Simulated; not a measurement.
## Molecular dynamics of Cl₂H₃NSi

Input file:

```yaml
crystal:
  periodic: [false, false, false]
  atoms:
    - { symbol: "N", position_ang: [-0.185929, 1.105398, -0.121496] }
    - { symbol: Si, position_ang: [0.212784, -0.572987, -0.051874] }
    - { symbol: Cl, position_ang: [0.855944, -1.161983, 1.935502] }
    - { symbol: Cl, position_ang: [-1.506959, -1.828128, -0.47527] }
    - { symbol: H, position_ang: [-0.888449, 1.536879, 0.458186] }
    - { symbol: H, position_ang: [0.280861, 1.728881, -0.761758] }
    - { symbol: H, position_ang: [1.292949, -0.876059, -1.02899] }
basis:
  gaussian: { orbitals: "6-31G" }
hamiltonian:
  xc: pbe0
  dispersion: d4
md:
  timestep: 1.0
  n_steps: 197
  ensemble: nvt_nose_hoover
  temperature: 300.0
  initial_velocities: maxwell_boltzmann
  seed: 664402
  nose_hoover: { tau: 1.0, chain_length: 1 }
scf:
  lower_state_search: "off"
```

Launched with:

```bash
$ dft run input.yaml --threads 1 --pin off --max-ram 2048MiB --backend cpu --events-out ev --progress --plain --runs-dir out
```

It starts from a relaxed structure.

Output, in part (step lines, the closing report, with atoms numbered from 0):

```
md step     0: t =     0.00 fs  T =   300.0 K  F+E_penalty+E_count = -34447.95108306 eV  E_kin = 0.193890 eV  conserved = -34447.75719306 eV  (14 SCF iters)
[... lines left out ...]
Total energy: -34447.84339218 eV, -1265.9348950759 hartree
Atom 0 at    -0.204054     1.098167    -0.170108 Å, force    -0.716005     0.265503     0.849461 eV/Å
Atom 1 at     0.186799    -0.570537     0.001684 Å, force    -0.899834    -0.058654     0.727189 eV/Å
Atom 2 at     0.898907    -1.164059     1.989454 Å, force    -0.324513     0.172005    -0.284029 eV/Å
Atom 3 at    -1.517797    -1.823166    -0.551186 Å, force     0.071715     0.067717     0.293803 eV/Å
Atom 4 at     0.227313     1.679739    -0.855746 Å, force     0.371147     0.196176    -0.405197 eV/Å
Atom 5 at    -0.908742     1.588794     0.381067 Å, force     0.362061    -0.398046    -0.233138 eV/Å
Atom 6 at     1.212841    -0.948133    -0.902201 Å, force     1.135429    -0.244701    -0.948090 eV/Å
Dipole moment:     0.182869     0.766098    -0.373894 e Å
```

The steps, from the saved trajectory:

| time (fs) | T (K) | potential energy less start (eV) | conserved less start (meV/atom) |
| --- | --- | --- | --- |
| 0.0 | 300 | 0.000 | 0.00 |
| 6.0 | 243 | 0.083 | 0.26 |
| 12.0 | 379 | 0.246 | 0.70 |
| 18.0 | 261 | 0.215 | 0.61 |
| 24.0 | 298 | 0.144 | 0.18 |
| 30.0 | 311 | 0.180 | 0.27 |
| 36.0 | 285 | 0.285 | 1.03 |
| 42.0 | 401 | 0.223 | 0.49 |
| 48.0 | 210 | 0.153 | 0.13 |
| 54.0 | 338 | 0.234 | 0.18 |
| 60.0 | 231 | 0.328 | 0.99 |
| 66.0 | 368 | 0.199 | 0.26 |
| 72.0 | 213 | 0.151 | 0.24 |
| 78.0 | 379 | 0.166 | 0.41 |
| 84.0 | 311 | 0.184 | 0.76 |
| 90.0 | 278 | 0.189 | 0.50 |
| 96.0 | 311 | 0.207 | 0.17 |
| 102.0 | 257 | 0.258 | 0.61 |
| 108.0 | 343 | 0.247 | 0.63 |
| 114.0 | 236 | 0.157 | 0.24 |
| 120.0 | 294 | 0.168 | 0.11 |
| 126.0 | 275 | 0.302 | 0.88 |
| 132.0 | 305 | 0.245 | 0.69 |
| 138.0 | 314 | 0.213 | 0.30 |
| 144.0 | 263 | 0.267 | 0.68 |
| 150.0 | 422 | 0.223 | 0.73 |
| 156.0 | 270 | 0.147 | 0.45 |
| 162.0 | 287 | 0.080 | 0.03 |
| 168.0 | 284 | 0.165 | 0.25 |
| 174.0 | 261 | 0.309 | 0.87 |
| 180.0 | 332 | 0.192 | 0.14 |
| 186.0 | 199 | 0.171 | 0.15 |
| 192.0 | 393 | 0.159 | 0.39 |

The run went to its last step. The conserved energy stayed within 1.3 meV per atom of its start (net change 0.41 meV per atom), so the integration is sound. A run of 0.2 ps of so small a system gives no equilibrium averages. Limits of this set-up: no polarisation functions.

The same pairs are bonded in the first frame and the last. Pairs count as bonded within 1.25 times the sum of covalent radii (0.12 Å more for H–H).

Last frame:

```xyz
7
Properties=species:S:1:pos:R:3
N -0.204 1.098 -0.170
Si 0.187 -0.571 0.002
Cl 0.899 -1.164 1.990
Cl -1.518 -1.823 -0.551
H 0.227 1.680 -0.856
H -0.909 1.589 0.381
H 1.213 -0.948 -0.902
```

Time of the run: 9.3 min on 1 thread of Intel(R) Xeon(R) Platinum 8259CL CPU @ 2.50GHz (Skylake/Cascade Lake) (shared host), peak memory 0.13 GiB.
